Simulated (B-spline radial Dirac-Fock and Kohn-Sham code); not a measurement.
X-ray lines that fill the K vacancy in Lr⁷⁺

System: Lr⁷⁺ in the configuration [Rn] 5f10.

Level of theory: independent-particle radiative and Coulomb Auger rates from relativistic LDA hole-state orbitals, with Dirac-Fock energies; an atomic code on a B-spline grid.

| line | multipole | energy (eV) | width (meV) | share (%) |
| --- | --- | --- | --- | --- |
| K-L1 | M1 | 122863.1 | 395 | 0.278 |
| Kα2 (K-L2) | E1 | 123852.8 | 43600 | 30.7 |
| Kα1 (K-L3) | E1 | 130597.2 | 65700 | 46.2 |
| K-M1 | M1 | 145018.8 | 128 | 0.0898 |
| Kβ3 (K-M2) | E1 | 145472.1 | 7610 | 5.35 |
| Kβ1 (K-M3) | E1 | 147083.2 | 15500 | 10.9 |
| Kβ5'' (K-M4) | E2 | 147775.4 | 344 | 0.242 |
| Kβ5' (K-M5) | E2 | 148074.2 | 364 | 0.256 |
| K-N1 | M1 | 150769.1 | 38.9 | 0.0274 |
| Kβ2'' (K-N2) | E1 | 150981.5 | 1960 | 1.38 |
| Kβ2' (K-N3) | E1 | 151428.4 | 4240 | 2.98 |
| K-N4 | E2 | 151759.5 | 110 | 0.0773 |
| K-N5 | E2 | 151837.4 | 117 | 0.0825 |
| K-O2 | E1 | 152528.0 | 526 | 0.370 |
| K-O3 | E1 | 152645.8 | 1140 | 0.803 |
| K-O4 | E2 | 152781.7 | 27.2 | 0.0191 |
| K-O5 | E2 | 152799.5 | 28.8 | 0.0202 |
| K-P2 | E1 | 152930.0 | 113 | 0.0794 |
| K-P3 | E1 | 152955.3 | 238 | 0.168 |

The listed lines hold 100.0 % of the radiative rate. The radiative width is 142 eV in the length form and 146 eV in the velocity form; the two differ because the transition energies are not eigenvalue differences of the potential that gave the orbitals. Kα2/Kα1 is 0.664 and Kβ/Kα is 0.297.

Values without a named source are computed, but for edge energies of neutral atoms, which are taken from tables.
